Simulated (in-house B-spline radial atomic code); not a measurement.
RPA and G0W0 for Cn, [Rn] 5f14 6d10 7s2, as one setting changes: the radius of a hard wall (bohr). Start: PBE0. A dash marks a level of low quasi-particle weight. Computed with an all-electron radial atomic-structure program (B-spline basis): all electrons, scalar-relativistic (spin-free one-electron X2C), finite nucleus, each spin shell either full or empty, empty states to l = 9 with an (l + 1/2)⁻⁴ tail; G0W0 by contour deformation at full frequency.

Without the two-electron picture change, the correlation of inner shells comes somewhat too large for so heavy an element.

```json
{"radius of a hard wall (bohr)": "2", "mean-field level (eV)": "110.24", "G0W0 level (eV)": "7s 104.03", "RPA correlation (Eh)": "-11.024"}
{"radius of a hard wall (bohr)": "2.5", "mean-field level (eV)": "36.81", "G0W0 level (eV)": "7s 31.22", "RPA correlation (Eh)": "-10.921"}
{"radius of a hard wall (bohr)": "3", "mean-field level (eV)": "10.620", "G0W0 level (eV)": "7s 5.507", "RPA correlation (Eh)": "-10.892"}
{"radius of a hard wall (bohr)": "3.5", "mean-field level (eV)": "?", "G0W0 level (eV)": "?", "RPA correlation (Eh)": "?"}
{"radius of a hard wall (bohr)": "4", "mean-field level (eV)": "?", "G0W0 level (eV)": "?", "RPA correlation (Eh)": "?"}
{"radius of a hard wall (bohr)": "5", "mean-field level (eV)": "-8.274", "G0W0 level (eV)": "6d -12.513", "RPA correlation (Eh)": "-10.863"}
{"radius of a hard wall (bohr)": "6", "mean-field level (eV)": "-9.203", "G0W0 level (eV)": "6d -13.122", "RPA correlation (Eh)": "-10.856"}
{"radius of a hard wall (bohr)": "8", "mean-field level (eV)": "-9.556", "G0W0 level (eV)": "6d -13.236", "RPA correlation (Eh)": "-10.85"}
{"radius of a hard wall (bohr)": "12", "mean-field level (eV)": "-9.583", "G0W0 level (eV)": "6d -13.216", "RPA correlation (Eh)": "-10.847"}
```

**Question.** What belongs in the row for 3.5?

**Answer.** mean-field level (eV): -0.210; G0W0 level (eV): 7s -4.934; RPA correlation (Eh): -10.882.

**Question.** What belongs in the row for 4?

**Answer.** mean-field level (eV): -5.153; G0W0 level (eV): 6d -9.962; RPA correlation (Eh): -10.875.

Time and hardware: 9 timed runs behind this took 8 to 12 s of wall time each (median 9.3 s), on one thread (processor not recorded).
